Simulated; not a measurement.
Exchange energies: the exact (Fock) value of the Kohn-Sham orbitals and density-functional approximations, in hartree. Species: Mc [Rn] 5f14 6d10 7s2 7p3; He+ 1s1. All-electron calculation, non-relativistic Kohn-Sham, exchange-only PBE, spin-polarised, spherical densities, point nucleus. Program: a radial shooting solver on a logarithmic mesh with Libxc functionals. Every spin shell is full or empty, so the densities are truly spherical. Functionals are evaluated on that one density, not self-consistently.

functional        Mc        He+
exact       -620.386  -0.618363
LDA          -600.18   -0.53106
B88          -620.45   -0.61434
PBE          -618.15   -0.60695
PBEsol       -610.55   -0.58036
revPBE       -618.53   -0.61602
RPBE         -618.68   -0.61744
B86b         -619.97   -0.61283
EV93         -616.48   -0.64328
APBE         -621.25   -0.61656
TPSS         -617.06   -0.61914
revTPSS      -614.79   -0.61901
SCAN         -619.91   -0.61913
MS2          -615.95   -0.61941
Tao-Mo       -615.12   -0.61942
TASK         -610.40   -0.61913

Of two timed runs behind this, the shorter needed 0.03 s of wall time and the longer 0.26 s, on one thread (processor not recorded).
